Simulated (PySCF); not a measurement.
trans-Ti(OMe2)2F4, C₄H₁₂F₄O₂Ti (singlet state).
Bonds: Ti1–O2, Ti1–O11, Ti1–F20, Ti1–F21, Ti1–F22, Ti1–F23, O2–C3, O2–C4, O11–C12, O11–C13. Hydrogens: H5, H6, H7 on C3; H8, H9, H10 on C4; H14, H15, H16 on C12; H17, H18, H19 on C13.

The closed-shell ground state was solved at several levels (PySCF, density fitting, gas phase, non-relativistic). Isolated species at its PBE0-D3(BJ)/def2-SVP geometry, gas phase.

```tsv
level	basis functions	HOMO (eV)	LUMO (eV)	gap (eV)	dipole (D)
PBE0/pcSseg-1 (pcSseg-2 on Ti)	303	-8.76	-1.82	6.94	0.12
B3LYP/pcSseg-1 (pcSseg-2 on Ti)	303	-8.50	-2.11	6.39	0.12
CAM-B3LYP/def2-SVPD	348	-10.30	-0.96	9.34	0.12
```

Estimate the row for PBE/pcSseg-1 (pcSseg-2 on Ti), a basis of 303 functions; the other rows only guide the guess.

HOMO -7.06 eV, LUMO -2.66 eV, gap 4.40 eV, dipole 0.11 D.

Over all these levels, which gives the widest orbital gap and which the narrowest?

CAM-B3LYP/def2-SVPD (range-separated hybrid) has the widest, 9.34 eV, and PBE/pcSseg-1 (pcSseg-2 on Ti) (GGA) the narrowest, 4.40 eV. Functional and basis both differ between the two, so the spread mixes both effects.

In the pcSseg-1 (pcSseg-2 on Ti) basis, how does the gap go with the fixed share of exact exchange?

PBE (0 %) 4.40 eV; B3LYP (20 %) 6.39 eV; PBE0 (25 %) 6.94 eV. Each rise in the share widens the gap here.

How far do the dipole and the HOMO energy spread over the levels?

The dipole runs from 0.11 to 0.12 D (mean 0.12 D) and the HOMO from -10.30 to -7.06 eV.

Wall-clock times with 23 atoms in the input: B3LYP/pcSseg-1 Ti:pcSseg-2 NMR shielding, 78 s; PBE/pcSseg-1 Ti:pcSseg-2 NMR shielding, 1.7 min; PBE0/pcSseg-1 Ti:pcSseg-2 NMR shielding, 1.8 min; TDDFT CAM-B3LYP/def2-SVPD, 3.3 min. They ran on 2 threads of Intel Xeon Platinum 8259CL. This isn't a like-for-like benchmark. The hosts were shared, so the times are rough.
